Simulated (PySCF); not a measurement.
# Polarisability as a sum over states

Compound: [Ni(CN)(CO)3]-, C₄NNiO₃ (charge -1 and singlet state).
Structure used (PBE0-D3(BJ)/def2-SVP), in Å, numbered top down from 1:
```xyz
9
C4NNiO3 angstrom
Ni     0.039   -0.030   -0.135
C     -0.150    0.299    1.763
N     -0.268    0.499    2.908
C      1.783   -0.177   -0.443
O      2.917   -0.268   -0.624
C     -0.698    1.366   -0.949
O     -1.190    2.275   -1.457
C     -0.853   -1.533   -0.453
O     -1.447   -2.501   -0.637
```

Computed, not measured: TDDFT CAM-B3LYP/def2-SVPD, vertical, gas phase, core orbitals frozen in the response in PySCF 2.14.0, density-fitted response routines. The geometry's basis has no diffuse functions, a weakness for an anion.

Excitation energies and transition dipoles (atomic units, axes of the coordinates) of those of the lowest 15 singlets that add 0.02 au or more to the mean polarisability:

```json
{"state": "S4", "ΔE (hartree)": "0.1621", "μx": "0.030", "μy": "0.099", "μz": "-0.025"}
{"state": "S5", "ΔE (hartree)": "0.1622", "μx": "-0.064", "μy": "0.042", "μz": "0.001"}
{"state": "S6", "ΔE (hartree)": "0.1670", "μx": "0.228", "μy": "0.017", "μz": "-0.032"}
{"state": "S7", "ΔE (hartree)": "0.1671", "μx": "0.026", "μy": "-0.223", "μz": "0.021"}
{"state": "S8", "ΔE (hartree)": "0.1688", "μx": "0.046", "μy": "-0.104", "μz": "-0.629"}
{"state": "S10", "ΔE (hartree)": "0.1785", "μx": "-0.043", "μy": "0.118", "μz": "0.673"}
{"state": "S11", "ΔE (hartree)": "0.1841", "μx": "-0.319", "μy": "0.039", "μz": "-0.028"}
{"state": "S12", "ΔE (hartree)": "0.1846", "μx": "-0.016", "μy": "-0.197", "μz": "0.033"}
{"state": "S13", "ΔE (hartree)": "0.1850", "μx": "0.023", "μy": "0.190", "μz": "-0.030"}
{"state": "S14", "ΔE (hartree)": "0.1869", "μx": "-0.110", "μy": "-0.623", "μz": "0.100"}
{"state": "S15", "ΔE (hartree)": "0.1873", "μx": "-0.605", "μy": "0.093", "μz": "-0.058"}
```

What does each state add to αxx, αyy and αzz, and how do the sums compare with the full static tensor?

Each state adds 2 μα² / ΔE.

```json
{"state": "S4", "αxx (au)": "0.01", "αyy (au)": "0.12", "αzz (au)": "0.01"}
{"state": "S5", "αxx (au)": "0.05", "αyy (au)": "0.02", "αzz (au)": "0.00"}
{"state": "S6", "αxx (au)": "0.62", "αyy (au)": "0.00", "αzz (au)": "0.01"}
{"state": "S7", "αxx (au)": "0.01", "αyy (au)": "0.59", "αzz (au)": "0.01"}
{"state": "S8", "αxx (au)": "0.03", "αyy (au)": "0.13", "αzz (au)": "4.69"}
{"state": "S10", "αxx (au)": "0.02", "αyy (au)": "0.16", "αzz (au)": "5.08"}
{"state": "S11", "αxx (au)": "1.10", "αyy (au)": "0.02", "αzz (au)": "0.01"}
{"state": "S12", "αxx (au)": "0.00", "αyy (au)": "0.42", "αzz (au)": "0.01"}
{"state": "S13", "αxx (au)": "0.01", "αyy (au)": "0.39", "αzz (au)": "0.01"}
{"state": "S14", "αxx (au)": "0.13", "αyy (au)": "4.16", "αzz (au)": "0.11"}
{"state": "S15", "αxx (au)": "3.91", "αyy (au)": "0.09", "αzz (au)": "0.04"}
{"state": "all 15 states", "αxx (au)": "5.9", "αyy (au)": "6.1", "αzz (au)": "10.0"}
{"state": "full response", "αxx (au)": "100.7", "αyy (au)": "99.5", "αzz (au)": "91.9"}
{"state": "share (%)", "αxx (au)": "6", "αyy (au)": "6", "αzz (au)": "11"}
```

The rest comes from the higher roots of the same response equations.

Give the full tensor and its principal values.

In au, rows and columns x, y, z:
```
x   100.7   0.1   0.8
y     0.1  99.5  -1.5
z     0.8  -1.5  91.9
```
Principal values 91.5, 99.8 and 100.8 au; mean 97.4 au (14.43 Å³).

By how much does the contribution of these states grow at 1064 nm?

With ω = 0.0428 hartree each state's term in the mean polarisability goes from f / ΔE² to f / (ΔE² − ω²), f = (2/3) ΔE |μ|²; the sum over all 15 states goes from 7.32 to 7.77 au, a rise of 0.45 au.

Time: 77 s (with the writing of density and orbital grids); peak memory 1.1 GiB. Hardware: one thread of an Arm Neoverse V1, shared host with 32 logical CPUs at a one-minute load of 12.
